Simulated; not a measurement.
# Energy profile

The step: CH₄OSSi ([O][C]([SiH3])[SH]) + H₂O → CH₄OSSi ([OH][C]([SiH3])[S]) + H₂O; bonds formed: H1–O7, O5–H6; bonds broken: H1–S2, H6–O7 (atoms numbered as in the saddle structure below).

```xyz
11
angstrom
H 0.0066 -2.1299 -0.0556
S -0.7744 -1.0511 -1.0584
C -0.0308 0.2060 -0.1679
Si -0.3994 2.0177 -0.6614
O 0.7440 0.0324 0.8015
H 0.8866 -1.3291 1.0145
O 0.7516 -2.3889 0.8406
H -1.2586 2.0614 -1.8670
H 0.8988 2.6917 -0.9120
H -1.0818 2.6598 0.4904
H 0.2574 -2.7702 1.5754
```

Electronic energies by CCSD(T) at an estimated basis limit (MP2 extrapolated from triple and quadruple zeta, plus CCSD(T) − MP2 in triple zeta), on PBE0-D4/def2-TZVP structures; CH6O2SSi, closed shell; no counterpoise correction. Computed with an electronic-structure code (basis: def2-TZVPP and def2-QZVPP); correlated methods freeze the cores. Extrapolation: Hartree–Fock as exp(−7.88 √X), correlation as X^−2.97.

(1) Give the profile in kcal/mol, counted from the separated reactants. (An estimate is asked for; the value comes from the calculation.)

The T1 diagnostic stays at or below 0.018.

Results:

(1) By the calculation:
| point | kcal/mol |
| --- | --- |
| separated: CH4OSSi (linked as [O][C]([SiH3])[SH]; H1, S2, C3, Si4, O5, H8, H9, H10; singlet) + H2O (H6, O7, H11; singlet) | 0.00 |
| start structure | -6.98 |
| saddle | 5.28 |
| end structure | -9.91 |
| separated: H2O (H1, O7, H11; singlet) + CH4OSSi (linked as [OH][C]([SiH3])[S]; S2, C3, Si4, O5, H6, H8, H9, H10; singlet) | -0.35 |

For scale, one of the runs: CCSD(T)/def2-TZVPP, 261 basis functions, launched by `dft run in.yaml --threads 8 --pin off --events-out ev --progress --plain --max-ram 19148MiB`. Time: 25 s of wall clock on 8 CPU threads of an Intel Xeon 6975P-C; the host was shared. Peak host memory: 6.6 GiB.
